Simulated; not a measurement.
ClTl, singlet, geometry from GFN2-xTB (such geometries of metal compounds can be far from the true shape) (core potentials on Tl); HF/def2-SVP.

This input is right and runs as meant.

The program was given this input:
Input:
```yaml
crystal:
  periodic: [false, false, false]
  atoms:
    - {symbol: Tl, position_ang: [-0.00000000, -0.00000000, -0.44980442]}
    - {symbol: Cl, position_ang: [0.00000000, 0.00000000, 2.14318575]}
basis:
  gaussian:
    orbitals: def2-SVP
hamiltonian:
  xc: hf
```

It converges to -630.94589 Eh.

Edit:
```diff
   xc: hf
+magnetization: {spin_polarized: true, initial_magnetization: 2}
```

Q: What does the program do after this edit?

A: 2 unpaired electrons were typed, another state of the same parity. The run ends without an error, but with the wrong result: -630.82148 Eh against -630.94589 Eh for the correct input (78.1 kcal/mol). Signs: <S^2> 2.05 in place of 0.00.

Edit:
```diff
   xc: hf
+magnetization: {spin_polarized: true, initial_magnetization: 1}
```

Q: Predict the outcome of the edited job.

A: initial_magnetization was given the multiplicity, not the unpaired electrons. The program stops before any SCF cycle: `Error: a molecule whose nuclei and cores have a total charge of 38 cannot have a net charge of 0 together with 1 unpaired electrons`.

Edit:
Input:
```diff
   atoms:
-    - {symbol: Tl, position_ang: [-0.00000000, -0.00000000, -0.44980442]}
-    - {symbol: Cl, position_ang: [0.00000000, 0.00000000, 2.14318575]}
+    - {symbol: Tl, position_ang: [-0.00000000, -0.00000000, -0.85000716]}
+    - {symbol: Cl, position_ang: [0.00000000, 0.00000000, 4.05003410]}
 basis:
```

Q: What happens when this is run?

A: Coordinates in bohr were typed under position_ang. The run ends without an error, but with the wrong result: -630.82256 Eh against -630.94589 Eh for the correct input (77.4 kcal/mol).
